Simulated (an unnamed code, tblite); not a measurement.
Complexes of Ru with 6 d electrons: gap (eV) at several levels, gas phase, relaxed structures; the unnamed code, xTB through tblite. Core potentials for Ru in the def2 sets, no spin–orbit coupling. Singlets are spin-restricted. Names give formal oxidation states. A dash marks a value that wasn't run or was left out as unsound. The structures are stationary points that may keep the symmetry of their start. Remarks come from the PBE and PBE0 runs and from stability tests at other levels; not every state was tested.

```
                               species    state            geometry  GFN2-xTB  PBE-D4/def2-SVP  PBE-D4/def2-TZVP  r2SCAN-D4/def2-TZVP  PBE0-D4/def2-SVP  PBE0-D4/def2-TZVP                                           remarks
    RuCp(CO)2(eta1-allyl) (C10H10O2Ru)  singlet     PBE-D4/def2-SVP      2.81             3.46              3.44                 3.76              5.39               5.35  no other spin run, restricted SCF unstable in HF
RuCO tetrabenzoporphyrin (C37H20N4ORu)  singlet     PBE-D4/def2-SVP      1.26             1.79              1.76                    –              2.81               2.77                     restricted SCF unstable in HF
     Ru(C5H4Me)(CO)2(SCN) (C9H7NO2RuS)  singlet  r2SCAN-D4/def2-SVP      2.05             2.48              2.51                 2.82              4.52               4.55                                                 –
       Ru(C5H4Me)(CO)2(CN) (C9H7NO2Ru)  singlet  r2SCAN-D4/def2-SVP      2.88             3.65              3.67                 4.01              5.80               5.80                                                 –
          [RuCp(C6H5OH)]+ (C11H11ORu⁺)  singlet     PBE-D4/def2-SVP      2.37             3.90              3.87                 4.28              6.34               6.34                                                 –
   Ru(C5H4Me)(CO)2(GeH3) (C8H10GeO2Ru)  singlet  r2SCAN-D4/def2-SVP      2.96             3.89              3.86                 4.21              5.89               5.84                                                 –
```

Run times: r2SCAN-D4/def2-SVP relaxation in the unnamed code (3 runs, 20 to 22 atoms), 43 to 95 s each on 4 threads. The times give a sense of scale. The hosts were shared, so the times are rough. The unnamed code was a development build.
